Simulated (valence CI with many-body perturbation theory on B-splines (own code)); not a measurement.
Values are calculated unless marked as measured or tabulated.
Energy levels of Db XCI

Method: configuration interaction combined with many-body perturbation theory (CI+MBPT): five valence electrons over a frozen Dirac-Fock core [Ne], a basis of 9 s, 9 p, 8 d, 6 f, 3 g, 1 h functions for each j, with the one-electron correlation potential Σ1, the two-electron term Σ2, the three-electron term Σ3, Breit, model QED; selected CI, second order for the rest, scaled by the run's own slope (own B-spline code, finite nucleus).

No measured spectrum was set against this ion. As an estimate, large intervals hold to a few tenths of a per cent, small ones and those within an open d or f shell to about a per cent. Among the levels kept, up to 1300 cm⁻¹ of a level comes from second order outside the variational space, and about a tenth of that is noise between levels of different J, which matters for small intervals.

Levels 1 to 34 of 34, with energies above the lowest level, (3s^2 3p1/2^2 3p3/2) J=3/2. "Leading %" is the weight of the configuration and term that name the level; weights of strongly mixed levels are sums over their largest components and can fall short, so below about 35 % the name and the second component can differ from the true leading terms, or belong to a minority configuration. In the jj column 3d3/2^4 stands for four electrons in 3d with j = 3/2.

| No. | Configuration | Term | J | E (eV) | Leading % | Second component | Leading jj |
| --- | --- | --- | --- | --- | --- | --- | --- |
| 1 | 3s2.3p3 | 2P° | 3/2 | 0.0 | 50 | 28 % 3s2.3p3 2D° | 3s^2 3p1/2^2 3p3/2 (100 %) |
| 2 | 3s2.3p2.3d | 2D | 3/2 | 363.1 | 44 | 32 % 3s2.3p2.3d 4F | 3s^2 3p1/2^2 3d3/2 (100 %) |
| 3 | 3s2.3p2.3d | 2D | 5/2 | 791.1 | 37 | 18 % 3s2.3p2.3d 4D | 3s^2 3p1/2^2 3d5/2 (100 %) |
| 4 | 3s2.3p3 | 4S° | 3/2 | 2053.9 | 55 | 44 % 3s2.3p3 2D° | 3s^2 3p1/2 3p3/2^2 (100 %) |
| 5 | 3s2.3p3 | 2D° | 5/2 | 2069.6 | 100 |  | 3s^2 3p1/2 3p3/2^2 (100 %) |
| 6 | 3s2.3p3 | 2P° | 1/2 | 2095.0 | 100 |  | 3s^2 3p1/2 3p3/2^2 (100 %) |
| 7 | 3s.3p4 | 4P | 5/2 | 2368.4 | 62 | 30 % 3s.3p4 2D | 3s 3p1/2^2 3p3/2^2 (92 %) |
| 8 | 3s2.3p2.3d | 4F | 3/2 | 2398.3 | 24 | 20 % 3s2.3p2.3d 2P | 3s^2 3p1/2 3p3/2 3d3/2 (64 %) |
| 9 | 3s2.3p2.3d | 4F | 5/2 | 2409.3 | 47 | 41 % 3s2.3p2.3d 2F | 3s^2 3p1/2 3p3/2 3d3/2 (97 %) |
| 10 | 3s2.3p2.3d | 4D | 1/2 | 2411.0 | 38 | 28 % 3s.3p4 2S | 3s^2 3p1/2 3p3/2 3d3/2 (58 %) |
| 11 | 3s2.3p2.3d | 4D | 1/2 | 2419.1 | 42 | 23 % 3s.3p4 2S | 3s^2 3p1/2 3p3/2 3d3/2 (65 %) |
| 12 | 3s2.3p2.3d | 4D | 3/2 | 2421.3 | 23 | 22 % 3s2.3p2.3d 2D | 3s^2 3p1/2 3p3/2 3d3/2 (75 %) |
| 13 | 3s2.3p2.3d | 2G | 7/2 | 2426.3 | 58 | 25 % 3s2.3p2.3d 2F | 3s^2 3p1/2 3p3/2 3d3/2 (100 %) |
| 14 | 3s2.3p2.3d | 2D | 5/2 | 2480.5 | 37 | 24 % 3s2.3p2.3d 2F | 3s^2 3p1/2 3p3/2 3d3/2 (95 %) |
| 15 | 3s2.3p2.3d | 2P | 1/2 | 2504.9 | 31 | 25 % 3s2.3p2.3d 4P | 3s^2 3p1/2 3p3/2 3d3/2 (77 %) |
| 16 | 3s2.3p2.3d | 2D | 3/2 | 2512.9 | 22 | 21 % 3s.3p4 2P | 3s^2 3p1/2 3p3/2 3d3/2 (61 %) |
| 17 | 3s.3p3.3d | 4D° | 5/2 | 2726.4 | 28 | 15 % 3s.3p3.3d 6D° | 3s 3p1/2^2 3p3/2 3d3/2 (97 %) |
| 18 | 3s.3p3.3d | 4D° | 3/2 | 2728.8 | 29 | 18 % 3s.3p3.3d 6D° | 3s 3p1/2^2 3p3/2 3d3/2 (96 %) |
| 19 | 3s.3p3.3d | 4P° | 1/2 | 2734.4 | 47 | 23 % 3s.3p3.3d 6D° | 3s 3p1/2^2 3p3/2 3d3/2 (99 %) |
| 20 | 3s.3p3.3d | 2F° | 7/2 | 2744.5 | 28 | 21 % 3s.3p3.3d 4F° | 3s 3p1/2^2 3p3/2 3d3/2 (99 %) |
| 21 | 3s.3p3.3d | 2D° | 3/2 | 2766.8 | 19 | 11 % 3s.3p3.3d 4D° | 3s 3p1/2^2 3p3/2 3d3/2 (79 %) |
| 22 | 3s2.3p.3d2 | 4G° | 5/2 | 2768.4 | 32 | 24 % 3s2.3p.3d2 2F° | 3s^2 3p1/2 3d3/2^2 (64 %) |
| 23 | 3s.3p3.3d | 4D° | 1/2 | 2787.5 | 36 | 25 % 3s.3p3.3d 2P° | 3s 3p1/2^2 3p3/2 3d3/2 (77 %) |
| 24 | 3s.3p3.3d | 2F° | 5/2 | 2812.0 | 20 | 17 % 3s2.3p.3d2 4G° | 3s 3p1/2^2 3p3/2 3d3/2 (66 %) |
| 25 | 3s2.3p2.3d | 4D | 7/2 | 2815.9 | 48 | 36 % 3s2.3p2.3d 4F | 3s^2 3p1/2 3p3/2 3d5/2 (100 %) |
| 26 | 3s2.3p2.3d | 2G | 9/2 | 2833.8 | 66 | 34 % 3s2.3p2.3d 4F | 3s^2 3p1/2 3p3/2 3d5/2 (100 %) |
| 27 | 3s2.3p2.3d | 2P | 3/2 | 2837.9 | 48 | 22 % 3s2.3p2.3d 4P | 3s^2 3p1/2 3p3/2 3d5/2 (99 %) |
| 28 | 3s2.3p2.3d | 2F | 5/2 | 2843.3 | 41 | 24 % 3s2.3p2.3d 2D | 3s^2 3p1/2 3p3/2 3d5/2 (100 %) |
| 29 | 3s2.3p2.3d | 4P | 5/2 | 2866.3 | 41 | 39 % 3s2.3p2.3d 2D | 3s^2 3p1/2 3p3/2 3d5/2 (99 %) |
| 30 | 3s2.3p2.3d | 2F | 7/2 | 2873.0 | 70 | 17 % 3s2.3p2.3d 4F | 3s^2 3p1/2 3p3/2 3d5/2 (100 %) |
| 31 | 3s2.3p.3d2 | 2P° | 1/2 | 2873.2 | 39 | 28 % 3s2.3p.3d2 4D° | 3s^2 3p1/2 3d3/2^2 (77 %) |
| 32 | 3s2.3p.3d2 | 2D° | 3/2 | 2883.2 | 33 | 24 % 3s2.3p.3d2 4F° | 3s^2 3p1/2 3d3/2^2 (76 %) |
| 33 | 3s2.3p2.3d | 2D | 3/2 | 2887.4 | 59 | 24 % 3s2.3p2.3d 2P | 3s^2 3p1/2 3p3/2 3d5/2 (100 %) |
| 34 | 3s2.3p2.3d | 2P | 1/2 | 2890.8 | 54 | 39 % 3s2.3p2.3d 2S | 3s^2 3p1/2 3p3/2 3d5/2 (99 %) |

The ionisation energy to 3s2.3p2 3P_0 of the next ion comes out as 13882 eV (NIST: 13900 ± 300 eV (theoretical)). All 34 levels together are meant to be complete up to 2988.1 eV.

Time and hardware: the run behind this needed 28 s on one thread of Arm Neoverse V2. The host was shared, so the time is rough.
